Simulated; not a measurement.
The structure below was handed to an optimiser as a first guess. K(OH), multiplicity 3.

```xyz
3

K     -1.2051    -0.7114    -1.0037
O      0.4307    -0.0416     0.3292
H      0.7744     0.7529     0.6746
```
Charge 0, spin multiplicity 3.

**Question.** Describe the outcome of relaxing it with PBE0/def2-TZVP, unrestricted.

**Answer.** After 11 energy evaluations the energy has fallen by 12.6 kcal/mol and the intended bonds are there. The end point (Cs): minimum.

Final geometry:
```xyz
3

K     -1.4811    -0.8177    -1.2279
O      0.6914    -0.0702     0.5281
H      0.7897     0.8877     0.6999
```

At this level the state lies 71.8 kcal/mol above the end found at multiplicity 1. At the end point <S²> = 2.00. Bonds are judged by distance (1.2 times the sum of covalent radii, 1.32 for bridging hydrogen, 1.5 where pieces are held stiffly; atoms across a flat four-ring of two O, N, S or halogen bridges, and doubly bridged s-block atoms, are not joined).
